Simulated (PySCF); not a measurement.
## Spin-orbit coupling and the first ionisation energy along the 6p block

Two-component X2C-1e calculated with PySCF 2.14: MP2 on generalised Hartree-Fock spinors (GMP2), with spin-orbit coupling off and on (screened by Boettger's factors); no Breit or QED terms. Values in eV; the references (NIST) lie between the lowest levels. Elements whose determinants are no pure J levels are left out.

```tsv
element	configurations	spin-free	with spin-orbit	shift	reference
Tl (x2c-TZVPall-2c, [Kr] 4d10 4f14 frozen)	[Xe] 4f14 5d10 6s2 6p1 → [Xe] 4f14 5d10 6s2	5.234	5.935	0.700	6.108
Pb (x2c-TZVPall-2c, [Kr] 4d10 4f14 frozen)	[Xe] 4f14 5d10 6s2 6p2 → [Xe] 4f14 5d10 6s2 6p1	6.983	7.140	0.158	7.417
Bi (x2c-TZVPall-2c, [Kr] 4d10 4f14 frozen)	[Xe] 4f14 5d10 6s2 6p3 → [Xe] 4f14 5d10 6s2 6p2	8.698	7.299	-1.399	7.286
Po (x2c-TZVPall-2c, [Kr] 4d10 4f14 frozen)	[Xe] 4f14 5d10 6s2 6p4 → [Xe] 4f14 5d10 6s2 6p3	8.007	8.252	0.246	8.418
At (x2c-TZVPall-2c, [Kr] 4d10 4f14 frozen)	[Xe] 4f14 5d10 6s2 6p5 → [Xe] 4f14 5d10 6s2 6p4	9.783	9.094	-0.689	9.318
Rn (x2c-TZVPall-2c, [Kr] 4d10 4f14 frozen)	[Rn] → [Xe] 4f14 5d10 6s2 6p5	11.630	10.575	-1.054	10.748
```

The largest shift is at Bi, -1.399 eV, where spin-orbit coupling lowers the species with fewer electrons by more than the one with more (starting occupations 6p1/2^2 6p3/2^1 and 6p1/2^2).

What remains against the references is mostly the basis and correlation beyond MP2.
